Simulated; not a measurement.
## Nudged elastic band run: AlClH₆N₂

Input:

```yaml
crystal:
  periodic: [false, false, false]
  atoms:
    - { symbol: Al, position_ang: [0.11207, 0.153228, 0.208472] }
    - { symbol: Cl, position_ang: [0.158416, -0.720958, 2.201705] }
    - { symbol: "N", position_ang: [1.683708, 0.145458, -0.693862] }
    - { symbol: H, position_ang: [1.688332, -0.149086, -1.665034] }
    - { symbol: H, position_ang: [2.538046, -0.185814, -0.257686] }
    - { symbol: H, position_ang: [-1.233108, -0.008522, -0.624603] }
    - { symbol: "N", position_ang: [0.004576, 2.128162, 0.812204] }
    - { symbol: H, position_ang: [0.858835, 2.582863, 0.48574] }
    - { symbol: H, position_ang: [-0.792868, 2.617133, 0.40443] }
    - { symbol: H, position_ang: [-0.047708, 2.218738, 1.827634] }
basis:
  gaussian: { orbitals: "6-31G*" }
hamiltonian:
  xc: b3lyp
neb:
  order_check: false
  images: 5
  f_tol: 0.05
  max_iterations: 46
  final_atoms:
    - { symbol: Al, position_ang: [0.12412249, 0.61193879, -0.5774312] }
    - { symbol: Cl, position_ang: [-0.13962473, 0.50318463, 3.41174937] }
    - { symbol: "N", position_ang: [1.71716537, 0.00991497, -1.07205552] }
    - { symbol: H, position_ang: [1.84271694, -0.76769519, -1.70878095] }
    - { symbol: H, position_ang: [2.61164005, 0.29680847, -0.69420153] }
    - { symbol: H, position_ang: [-1.21936249, 0.05432225, -1.1834592] }
    - { symbol: "N", position_ang: [0.04296911, 1.91727467, 0.70590054] }
    - { symbol: H, position_ang: [0.85039747, 2.51225985, 0.87724749] }
    - { symbol: H, position_ang: [-0.79101958, 2.49968063, 0.73757826] }
    - { symbol: H, position_ang: [-0.06870563, 1.14351294, 2.20245273] }
  initial_path:
    images:
      - { positions_ang: [[0.11207, 0.153228, 0.208472], [0.158416, -0.720958, 2.201705], [1.683708, 0.145458, -0.693862], [1.688332, -0.149086, -1.665034], [2.538046, -0.185814, -0.257686], [-1.233108, -0.008522, -0.624603], [0.004576, 2.128162, 0.812204], [0.858835, 2.582863, 0.48574], [-0.792868, 2.617133, 0.40443], [-0.047708, 2.218738, 1.827634]] }
      - { positions_ang: [[0.07747403, 0.09846655, 0.14630403], [0.10994133, -0.4638716, 2.33488136], [1.67885342, 0.09117297, -0.77630371], [1.84035681, -0.41150836, -1.50071127], [2.39565316, 0.17547694, -0.58580749], [-1.27009617, -0.02001632, -0.6680768], [0.03241302, 2.12220105, 0.76532187], [0.73292686, 2.50804703, 0.86523], [-0.61752542, 2.70309899, 0.27933182], [-0.00969805, 1.97813474, 1.83883017]] }
      - { positions_ang: [[0.04287807, 0.04370511, 0.08413605], [0.06146667, -0.2067852, 2.46805772], [1.67399885, 0.03688795, -0.85874541], [1.99238162, -0.67393071, -1.33638854], [2.25326032, 0.53676787, -0.91392897], [-1.30708434, -0.03151063, -0.71155059], [0.06025003, 2.11624009, 0.71843975], [0.60701872, 2.43323106, 1.24472], [-0.44218284, 2.78906498, 0.15423365], [0.02831191, 1.73753149, 1.85002635]] }
      - { positions_ang: [[0.0082821, -0.01105634, 0.02196808], [0.012992, 0.05030119, 2.60123407], [1.66914427, -0.01739708, -0.94118712], [2.14440643, -0.93635307, -1.17206581], [2.11086747, 0.89805881, -1.24205046], [-1.34407251, -0.04300495, -0.75502439], [0.08808705, 2.11027914, 0.67155762], [0.48111058, 2.35841509, 1.62421], [-0.26684026, 2.87503097, 0.02913547], [0.06632186, 1.49692823, 1.86122252]] }
      - { positions_ang: [[0.04689556, 0.1966087, -0.17783168], [-0.03788024, 0.20126234, 2.87140584], [1.6851513, -0.00829306, -0.98480992], [2.04384327, -0.88013378, -1.35097086], [2.27779166, 0.69764203, -1.05943415], [-1.3025025, -0.01056255, -0.89783599], [0.07304774, 2.04594431, 0.68300526], [0.60420621, 2.40969668, 1.3752225], [-0.4415667, 2.74991419, 0.26528307], [0.0213127, 1.37912314, 1.97496592]] }
      - { positions_ang: [[0.08550902, 0.40427375, -0.37763144], [-0.08875248, 0.35222348, 3.14157761], [1.70115834, 0.00081095, -1.02843272], [1.94328011, -0.82391448, -1.5298759], [2.44471586, 0.49722525, -0.87681784], [-1.26093249, 0.02187985, -1.04064759], [0.05800843, 1.98160949, 0.6944529], [0.72730184, 2.46097826, 1.12623499], [-0.61629314, 2.62479741, 0.50143067], [-0.02369647, 1.26131804, 2.08870933]] }
      - { positions_ang: [[0.12412249, 0.61193879, -0.5774312], [-0.13962473, 0.50318463, 3.41174937], [1.71716537, 0.00991497, -1.07205552], [1.84271694, -0.76769519, -1.70878095], [2.61164005, 0.29680847, -0.69420153], [-1.21936249, 0.05432225, -1.1834592], [0.04296911, 1.91727467, 0.70590054], [0.85039747, 2.51225985, 0.87724749], [-0.79101958, 2.49968063, 0.73757826], [-0.06870563, 1.14351294, 2.20245273]] }
```

Command:

```bash
$ dft run input.yaml --threads 1 --pin off --max-ram 2048MiB --backend cpu --events-out ev --progress --plain --runs-dir out
```

Output, in part (warnings, iteration lines, the closing report on the highest movable image, with atoms numbered from 0):

```
NEB end point (image 0): max|allowed force component| = 1.224e-2 eV/Å (the criterion of neb.relax_end_points is 1.000e-2)
NEB end point (image 6): max|allowed force component| = 1.158e-2 eV/Å (the criterion of neb.relax_end_points is 1.000e-2)
NEB iter   1: max|band force component| = 2.997e1 eV/Å  barrier→ = 7.2457 eV  barrier← = 5.4401 eV  Δτ_max = 0.1998 Å  (181 SCF iters)
NEB iter   2: max|band force component| = 2.992e0 eV/Å  barrier→ = 3.2835 eV  barrier← = 1.4778 eV  Δτ_max = 0.1991 Å  (149 SCF iters)
NEB iter   3: max|band force component| = 2.457e0 eV/Å  barrier→ = 2.4712 eV  barrier← = 0.6656 eV  Δτ_max = 0.1972 Å  (137 SCF iters)
NEB iter   4: max|band force component| = 2.017e0 eV/Å  barrier→ = 1.8514 eV  barrier← = 0.0458 eV  Δτ_max = 0.2000 Å  (132 SCF iters)
NEB iter   5: max|band force component| = 4.598e0 eV/Å  barrier→ = 1.8513 eV  barrier← = 0.0456 eV  Δτ_max = 0.1004 Å  (136 SCF iters)
NEB iter   6: max|band force component| = 1.240e0 eV/Å  barrier→ = 1.8464 eV  barrier← = 0.0408 eV  Δτ_max = 0.1902 Å  (130 SCF iters)
NEB iter   7: max|band force component| = 1.318e0 eV/Å  barrier→ = 1.8218 eV  barrier← = 0.0162 eV  Δτ_max = 0.0979 Å  (133 SCF iters)
NEB iter   8: max|band force component| = 8.014e-1 eV/Å  barrier→ = 1.8056 eV  barrier← = 0.0000 eV  Δτ_max = 0.0976 Å  (135 SCF iters)
NEB iter   9: max|band force component| = 9.987e-1 eV/Å  barrier→ = 1.8056 eV  barrier← = 0.0000 eV  Δτ_max = 0.0488 Å  (134 SCF iters)
NEB iter  10: max|band force component| = 7.550e-1 eV/Å  barrier→ = 1.8056 eV  barrier← = 0.0000 eV  Δτ_max = 0.0489 Å  (132 SCF iters)
NEB iter  11: max|band force component| = 7.467e-1 eV/Å  barrier→ = 1.8056 eV  barrier← = 0.0000 eV  Δτ_max = 0.0956 Å  (130 SCF iters)
NEB iter  12: max|band force component| = 8.292e-1 eV/Å  barrier→ = 1.8056 eV  barrier← = 0.0000 eV  Δτ_max = 0.0963 Å  (127 SCF iters)
NEB iter  13: max|band force component| = 1.418e0 eV/Å  barrier→ = 1.8056 eV  barrier← = 0.0000 eV  Δτ_max = 0.1940 Å  (130 SCF iters)
NEB iter  14: max|band force component| = 1.600e0 eV/Å  barrier→ = 1.8056 eV  barrier← = 0.0000 eV  Δτ_max = 0.1953 Å  (133 SCF iters)
NEB iter  15: max|band force component| = 1.844e0 eV/Å  barrier→ = 1.8056 eV  barrier← = 0.0000 eV  Δτ_max = 0.1988 Å  (132 SCF iters)
NEB iter  16: max|band force component| = 1.896e0 eV/Å  barrier→ = 1.8056 eV  barrier← = 0.0000 eV  Δτ_max = 0.1742 Å  (133 SCF iters)
NEB iter  17: max|band force component| = 1.983e0 eV/Å  barrier→ = 1.8056 eV  barrier← = 0.0000 eV  Δτ_max = 0.1944 Å  (132 SCF iters)
NEB iter  18: max|band force component| = 1.296e0 eV/Å  barrier→ = 1.8056 eV  barrier← = 0.0000 eV  Δτ_max = 0.2000 Å  (135 SCF iters)
NEB iter  19: max|band force component| = 1.243e0 eV/Å  barrier→ = 1.8056 eV  barrier← = 0.0000 eV  Δτ_max = 0.2000 Å  (137 SCF iters)
NEB iter  20: max|band force component| = 1.181e0 eV/Å  barrier→ = 1.8056 eV  barrier← = 0.0000 eV  Δτ_max = 0.2000 Å  (135 SCF iters)
NEB iter  21: max|band force component| = 5.616e-1 eV/Å  barrier→ = 1.8056 eV  barrier← = 0.0000 eV  Δτ_max = 0.1974 Å  (133 SCF iters)
NEB iter  22: max|band force component| = 5.032e-1 eV/Å  barrier→ = 1.8269 eV  barrier← = 0.0212 eV  Δτ_max = 0.1328 Å  (135 SCF iters)
NEB iter  23: max|band force component| = 5.700e-1 eV/Å  barrier→ = 1.8259 eV  barrier← = 0.0203 eV  Δτ_max = 0.0528 Å  (131 SCF iters)
NEB iter  24: max|band force component| = 1.191e-1 eV/Å  barrier→ = 1.8231 eV  barrier← = 0.0175 eV  CI = image 5  Δτ_max = 0.0663 Å  (131 SCF iters)
NEB iter  25: max|band force component| = 1.881e-1 eV/Å  barrier→ = 1.8379 eV  barrier← = 0.0323 eV  CI = image 5  Δτ_max = 0.0328 Å  (137 SCF iters)
NEB iter  26: max|band force component| = 1.462e-1 eV/Å  barrier→ = 1.8340 eV  barrier← = 0.0284 eV  CI = image 5  Δτ_max = 0.0656 Å  (127 SCF iters)
NEB iter  27: max|band force component| = 9.031e-2 eV/Å  barrier→ = 1.8296 eV  barrier← = 0.0240 eV  CI = image 5  Δτ_max = 0.0743 Å  (131 SCF iters)
NEB iter  28: max|band force component| = 9.008e-2 eV/Å  barrier→ = 1.8264 eV  barrier← = 0.0208 eV  CI = image 5  Δτ_max = 0.0320 Å  (135 SCF iters)
NEB iter  29: max|band force component| = 3.766e-2 eV/Å  barrier→ = 1.8258 eV  barrier← = 0.0202 eV  CI = image 5  Δτ_max = 0.0000 Å  (250 SCF iters)
Total energy: -22199.44403140 eV, -815.8145208303 hartree
Atom 0 at     0.094490     0.556866    -0.460402 Å, force    -0.007910    -0.019470     0.004871 eV/Å
Atom 1 at    -0.014568     0.296891     3.093515 Å, force    -0.000806    -0.018984     0.007620 eV/Å
Atom 2 at     1.697202     0.020967    -0.985259 Å, force    -0.000605    -0.005147    -0.011803 eV/Å
Atom 3 at     1.833622    -0.783886    -1.585492 Å, force     0.008943    -0.000278     0.002587 eV/Å
Atom 4 at     2.583419     0.312450    -0.591261 Å, force     0.000063     0.002871     0.002455 eV/Å
Atom 5 at    -1.257855    -0.009897    -1.026610 Å, force    -0.003101    -0.001796     0.004043 eV/Å
Atom 6 at     0.025527     1.975156     0.746167 Å, force     0.011504     0.032004     0.024839 eV/Å
Atom 7 at     0.828274     2.600035     0.809003 Å, force    -0.000841     0.000182    -0.004596 eV/Å
Atom 8 at    -0.818550     2.546646     0.737884 Å, force     0.000964    -0.001414    -0.000045 eV/Å
Atom 9 at    -0.001261     1.265974     1.961454 Å, force    -0.008211     0.012032    -0.029972 eV/Å
Dipole moment:     0.296971     0.578741    -1.067869 e Å
```

It converged. A vibrational analysis at the climbing image gives one clearly imaginary mode, 391i cm⁻¹: a first-order saddle point. The orbitals stay closed-shell, which can raise the energy where a bond breaks towards radicals; this wasn't checked here.

Final band (atoms are numbered from 1 in the order of the input):

```json
{"image": "0", "path coordinate (Å)": "0.00", "energy (eV)": "0.00", "Al1–Cl2 (Å)": "2.18", "N7–H10 (Å)": "1.02", "Cl2–H10 (Å)": "2.97"}
{"image": "1", "path coordinate (Å)": "0.51", "energy (eV)": "0.03", "Al1–Cl2 (Å)": "2.19", "N7–H10 (Å)": "1.02", "Cl2–H10 (Å)": "2.75"}
{"image": "2", "path coordinate (Å)": "1.01", "energy (eV)": "0.21", "Al1–Cl2 (Å)": "2.27", "N7–H10 (Å)": "1.02", "Cl2–H10 (Å)": "2.31"}
{"image": "3", "path coordinate (Å)": "1.52", "energy (eV)": "0.88", "Al1–Cl2 (Å)": "2.64", "N7–H10 (Å)": "1.05", "Cl2–H10 (Å)": "1.96"}
{"image": "4", "path coordinate (Å)": "2.02", "energy (eV)": "1.55", "Al1–Cl2 (Å)": "3.16", "N7–H10 (Å)": "1.12", "Cl2–H10 (Å)": "1.79"}
{"image": "5", "path coordinate (Å)": "2.53", "energy (eV)": "1.83", "Al1–Cl2 (Å)": "3.57", "N7–H10 (Å)": "1.41", "Cl2–H10 (Å)": "1.49"}
{"image": "6", "path coordinate (Å)": "3.11", "energy (eV)": "1.81", "Al1–Cl2 (Å)": "4.00", "N7–H10 (Å)": "1.69", "Cl2–H10 (Å)": "1.37"}
```

The run took 9.4 min on 1 thread of AMD EPYC 7R43 64-Core Processor (Zen 3) (shared host), peak memory 0.17 GiB.
